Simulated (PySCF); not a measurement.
# Substituent chemical shifts

Parent skeleton `[CH:1]#[C:2][C:3]1([SiH3:4])[CH2:5][CH:6]1[F:7]`; one hydrogen on atom 1 is replaced by X. Hydrogens on one atom are averaged.

Calculated, not measured (PySCF 2.14): coordinates at the GFN2-xTB level, NMR shieldings at PBE0/pcSseg-1/GIAO. Fast rotation and ring inversion assumed for equivalent nuclei, no relativistic terms, no solvent, a single conformation.

Referencing at the same level of theory: TMS for ¹³C (σ = 186.93 ppm) and ²⁹Si (σ = 349.16 ppm) and ¹H (σ = 31.72 ppm); CFCl3 for ¹⁹F (σ = 170.95 ppm).

Parent (X = H): C1 72.5, C2 87.3, C3 2.4, Si4 -57.2, C5 21.0, C6 78.1, F7 -233.9, H(Si4) 3.93, H(C5) 1.06 ppm. Effects are Δδ = δ(X) − δ(H), positive for deshielding.

Order these by the shift of F7, most shielded first.
A. X = vinyl
B. X = CH=NMe
C. X = CH3

Answers

C (-1.1 ppm), A (+0.5 ppm), B (+2.6 ppm).

Unscaled 19F shifts against computed CFCl3 carry errors that often reach 10 to 50 ppm.

Run times: 5 timed runs behind this (PBE0/pcSseg-1 NMR shielding; inputs of 14 to 21 atoms) took 48 s to 1.9 min of wall time each (median 70 s), on one thread of Arm Neoverse N1. The hosts were shared with other jobs, which can slow a run.
